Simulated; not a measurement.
Fm3.125+, 96.875 electrons, occupied as [Rn] 5f10.875 (fractional occupations, a model configuration). All-electron calculation, scalar-relativistic Kohn-Sham, r2SCAN, spin-unpolarised, spherical densities, finite nucleus; meta-GGA in the generalised Kohn-Sham scheme; Fermi nuclear charge, rms radius 5.89 fm (estimated from 0.836 A^(1/3) + 0.57 fm). Program: a radial shooting solver on a logarithmic mesh with Libxc functionals.

Unscreened Slater integrals over Kohn-Sham orbitals (eV).

F0(5f,5f): 23.535
F2(5f,5f): 11.679
F4(5f,5f): 7.6303
F6(5f,5f): 5.6053
F0(5f,6p): 18.156
F2(5f,6p): 7.8401
G2(5f,6p): 4.8893
G4(5f,6p): 3.6483
F0(5f,6s): 21.060
G3(5f,6s): 6.3571
F0(5f,5d): 27.149
F2(5f,5d): 13.088
F4(5f,5d): 8.5102
G1(5f,5d): 15.778
G3(5f,5d): 9.7776
G5(5f,5d): 6.9912
F0(6p,6p): 15.912
F2(6p,6p): 8.7323
F0(6p,6s): 17.414
G1(6p,6s): 10.702
F0(6p,5d): 19.444
F2(6p,5d): 6.3625
G1(6p,5d): 1.7792
G3(6p,5d): 1.7161
F0(6s,6s): 19.693
F0(6s,5d): 23.217
G2(6s,5d): 3.9264
F0(5d,5d): 32.938
F2(5d,5d): 17.418
F4(5d,5d): 11.893

Derived for the open shells (J is the average intra-shell exchange parameter used in DFT+U). 5f: F4/F2 = 0.653, F6/F2 = 0.480, J = (286 F2 + 195 F4 + 250 F6)/6435 = 0.9680 eV.

The calculation behind this needed 0.19 s (wall time) on one thread (processor not recorded).
